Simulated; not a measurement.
`C[BH][GaH2]` + `PS` → `S[PH][GaH2]` + `BC` at 600 K and 1 bar (cleavage of the Ga–B bond).

Gas-phase electronic energies from the program, PBE0-D4/def2-TZVP geometries. CCSD(T)/CBS is the MP2 limit (def2-TZVPP, def2-QZVPP) plus CCSD(T) − MP2 in def2-TZVPP, frozen cores. This one scheme is used for every species. For Ga outer-core shells are correlated without core-valence functions, which leaves a few kJ/mol of doubt a bond. Scalar relativity is left out up to krypton. Each species was taken in one conformer, which may not be the lowest. Close contacts that the SMILES don't draw, and that count in the energies: Ga···S 2.53 Å in `S[PH][GaH2]`.

```
      species  CCSD(T)/CBS energy (Eh)  H − E (kJ/mol)  S (J/(mol·K))
`C[BH][GaH2]`              -1990.35208           212.3          396.5
         `PS`               -740.51379           103.4          311.3
`S[PH][GaH2]`              -2665.06354           137.5          393.2
         `BC`                -65.83255           180.5          296.9
```

H − E and S are ideal-gas, rigid-rotor, harmonic terms from PBE0-D4/def2-TZVP, for one conformer and one mirror image of each species. 1 Eh = 2625.50 kJ/mol, R = 8.31446 J/(mol·K).

**Question.** By hand: ΔE, ΔH, ΔS and ΔG.

**Answer.** ΔE = (-2665.06354) + (-65.83255) − (-1990.35208) − (-740.51379) = -0.03022 Eh = -79.3 kJ/mol. Δ(H − E) = 137.5 + 180.5 − 212.3 − 103.4 = 2.3, so ΔH = -77.0 kJ/mol. ΔS = 393.2 + 296.9 − 396.5 − 311.3 = -17.7 J/(mol·K). ΔG = -77.0 − 600 × (-17.7)/1000 = -66.4 kJ/mol.

**Question.** By hand: the equilibrium constant, and the temperature at which ΔG would vanish if ΔH and ΔS stayed fixed.

**Answer.** log₁₀ K = −ΔG/(RT ln 10) = 5.8. ΔG = 0 at ΔH/ΔS = 4350 K, far beyond where these terms or the molecules hold.

ΔH outweighs TΔS. A doubt of 5 kJ/mol in ΔE shifts log₁₀ K by 0.4 here. Other conformers and mirror images would add mixing entropy, several J/(mol·K) or more a flexible species. These are equilibria of isolated gas molecules and say nothing of rates. Largest T1 diagnostic: 0.014 (customary marks: 0.02 for closed shells, 0.045 for open ones).

Wall times of runs on species here (5 to 9 atoms): PBE0-D4/def2-TZVPP single point (4 runs), 1.1 to 2.2 s each; MP2/def2-QZVPP single point, 7.5 s; PBE0-D4/def2-TZVP relaxation (4 runs), 6 to 41 s each; PBE0-D4/def2-TZVP vibrational analysis (4 runs), 20 to 79 s each. They ran on 2 threads of various AMD EPYC and Arm Neoverse processors (where recorded). Some hosts were shared, so the times are rough. The program was a development build.
